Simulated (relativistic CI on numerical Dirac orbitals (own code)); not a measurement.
**Level scheme of Fm⁶⁺**

These numbers are calculated, not measured: Dirac-Coulomb-Breit CI, KLI orbitals optimised for each configuration, QED by a radiative potential, valence Slater integrals scaled by 0.8 (own radial code, finite nucleus).

CI space (outside the closed core [Rn]): 5f8.

The lowest level is 5f8 7F_6, with 59 % of that term; Hund's rules for 5f8 give 7F with J = 6, in agreement.

```csv
No.,Configuration,Term,J,E (cm⁻¹),%,Landé g,Lifetime (s)
1,5f8,7F,6,0.0,59,1.407,
2,5f8,5D,4,4907.7,32,1.389,6.66e+04
3,5f8,7F,5,8718.4,73,1.436,3.62e-02
4,5f8,7F,2,11167.5,40,1.414,
5,5f8,7F,3,12065.6,58,1.429,4.23e-02
6,5f8,7F,0,15130.2,55,,
7,5f8,7F,1,15308.2,61,1.435,1.21e-01
8,5f8,7F,6,17966.0,19,1.101,9.79e-03
9,5f8,7F,4,22019.3,45,1.232,8.62e-03
10,5f8,5L,10,24772.7,55,1.139,
11,5f8,5D,4,25312.8,43,1.259,6.47e-03
12,5f8,5H,7,25659.3,23,1.104,3.61e-02
13,5f8,5H,5,27360.8,29,1.117,1.01e-02
14,5f8,7F,2,28524.4,42,1.370,4.92e-03
15,5f8,5L,8,28531.1,29,1.103,2.03e+00
16,5f8,5G,3,29059.6,34,0.897,1.31e-02
17,5f8,5L,9,29546.9,50,1.125,4.01e-01
18,5f8,5L,6,30683.0,24,1.023,1.26e-02
19,5f8,5G,2,31719.6,57,0.577,1.85e-02
20,5f8,5G,5,32348.0,25,1.195,7.42e-03
21,5f8,3H,6,33859.2,27,1.106,8.37e-03
22,5f8,5I,7,34688.9,27,1.091,6.93e-02
23,5f8,1S,0,34861.8,36,,4.14e-03
24,5f8,5F,4,35911.0,32,1.220,3.36e-02
25,5f8,3G,5,36027.1,25,1.168,7.23e-03
26,5f8,5D,3,36362.3,32,1.331,1.34e-02
27,5f8,5H,7,37443.2,36,1.116,1.88e-02
28,5f8,5P,2,38284.6,29,1.526,2.93e-02
29,5f8,3H,4,39107.0,32,0.860,2.40e-02
30,5f8,5L,8,39367.1,42,1.126,3.15e-02
31,5f8,5G,6,39978.8,41,1.222,4.73e-02
32,5f8,5F,1,40364.8,46,0.539,5.23e-03
33,5f8,5F,2,40797.3,30,1.138,1.20e-02
34,5f8,5K,8,41099.7,42,1.114,4.35e-02
35,5f8,3O,10,41147.9,31,1.033,1.27e-02
36,5f8,5G,4,41322.8,30,0.997,7.38e-03
37,5f8,5L,9,41417.5,33,1.132,1.66e-02
38,5f8,5K,5,42362.7,20,0.993,1.59e-02
39,5f8,5H,6,42688.7,44,1.101,1.12e-02
40,5f8,5D,3,42744.2,27,1.376,3.74e-03
41,5f8,5I,5,43180.7,26,1.093,7.16e-03
42,5f8,5D,3,43785.0,33,1.153,5.16e-03
43,5f8,5H,3,44180.8,32,0.909,6.38e-03
44,5f8,5D,4,45306.5,23,1.143,5.37e-03
45,5f8,5K,6,46162.5,27,0.984,8.51e-03
```

Energies count from the lowest computed level; lifetimes are radiative, by E1, M1, E2, M2 decay to levels of this space only; some are left blank where a channel outside the calculation adds to the decay or the decay crosses a small, uncertain gap.

The mean weight of the leading LS term, summed over parents, in these 45 levels is 37 %, and that of the leading jj configuration (from the same eigenvectors) 59 %, so jj coupling describes them better and the LS labels are nominal.

One configuration and one scale for all Slater integrals: terms of lower spin can come out thousands of cm⁻¹ low, and their order can be wrong.

LS names give the leading component of a level, which can be under half, so a name can repeat, a term be missing and a line seem to break the LS rules.

Run time: the run behind this took 0.37 s of wall time on one thread (processor not recorded).
